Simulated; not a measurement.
Pb59+, configuration [Ar] 3d5.

All-electron calculation, Dirac Kohn-Sham, PBE, spin-unpolarised, spherical densities, finite nucleus; open shells fill j = l - 1/2 first; Fermi nuclear charge, rms radius 5.5012 fm. Program: a radial shooting solver on a logarithmic mesh with Libxc functionals.

Energy parts (eV):
| part | energy |
|---|---|
| total | -478106.27 |
| kinetic | 568531.32 |
| electron-nucleus | -1104864.27 |
| Hartree | 64724.52 |
| exchange-correlation | -6497.85 |

Orbitals (lengths in bohr, moments of r in powers of bohr; r(90%) holds 90 % of the orbital's charge):
orbital  occ.  eigenvalue (eV)  r(90%)  <1/r>      <r^2>
1s1/2       2        -91990.62  0.0294  101.3  0.0003574
2s1/2       2        -19688.97   0.104  25.17   0.005309
2p1/2       2        -19102.22  0.0912  25.11   0.003731
2p3/2       4        -16891.08   0.103  20.07   0.004882
3s1/2       2        -7363.542   0.244  9.675    0.03190
3p1/2       2        -7121.265   0.235  9.589    0.02864
3p3/2       4        -6573.876   0.254  8.253    0.03379
3d3/2       4        -6211.853   0.226  8.124    0.02504
3d5/2       1        -6090.219   0.231  7.826    0.02639
4s1/2       0        -3778.065   0.453  4.900     0.1162
4p1/2       0        -3672.502   0.449  4.845     0.1121
4p3/2       0        -3470.058   0.474  4.353     0.1259

The highest occupied level is 3d5/2 at -6090.2 eV. The electron density at the nucleus is 2.721e+06 e/bohr^3. The density falls to 0.001 e/bohr^3 at r = 0.55 bohr. Summed over all electrons, <r^2> = 0.4211 bohr^2, which gives a Langevin (diamagnetic) susceptibility term of -0.334 x 10^-6 cm^3/mol. For comparison, the ionisation energy in NIST's Atomic Spectra Database is 6162 eV (theoretical). In exact Kohn-Sham theory the highest level is minus the ionisation energy, but local and semilocal functionals leave it too shallow, through self-interaction and a potential that decays too fast; potentials with the right tail come closer.

Beside tabulated values, note that spin-unpolarised runs miss the spin-polarisation part of the exchange energy of open shells.

Time and hardware: the calculation behind this took 0.07 s (wall time) on one thread of Arm Neoverse V2. The host was shared with other jobs.
